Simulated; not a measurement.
CHClF$_{4}$Si (`F[SiH](Cl)C(F)(F)F`). The species carries charge 0 and has multiplicity 1.

Z-matrix (Å, degrees):
```
Si
Cl 1 2.019
C 1 1.927 2 108.2
F 1 1.582 2 110.1 3 -116.4
H 1 1.471 2 111.3 3 121.4
F 3 1.344 1 110.6 2 -178.4
F 3 1.338 1 112.9 2 -58.0
F 3 1.343 1 110.9 2 62.8
```

(1) What are the harmonic wavenumbers in cm⁻¹ at PBE0-D4/def2-TZVP (finite differences of forces, unscaled)? (Estimate.)

(2) Is this a minimum?

(3) Give the ideal-gas thermochemistry at 298.15 K and 1 bar (rigid rotor, harmonic oscillator; point group C1, symmetry number 1).

Answers

(1) The calculation gave: 37, 104, 146, 216, 270, 314, 426, 526, 531, 591, 746, 797, 812, 936, 1142, 1156, 1246, 2300.

(2) Yes, all 18 modes are real.

(3) Zero-point energy 73.5 kJ/mol; H(298) − E = 96.2 kJ/mol; entropy 375.6 J/(mol·K), of which translation 171.6, rotation 120.9, vibration 83.2; G(298) − E = -15.8 kJ/mol. Modes under 100 cm⁻¹ are hindered rotations or soft bends, so the harmonic entropy is rough.

Wall-clock times of runs on this molecule (8 atoms): PBE0-D4/def2-TZVP relaxation, 44 s; PBE0-D4/def2-TZVP vibrational analysis, 2.7 min. They ran on 4 threads (processor not recorded). The program was a development build.
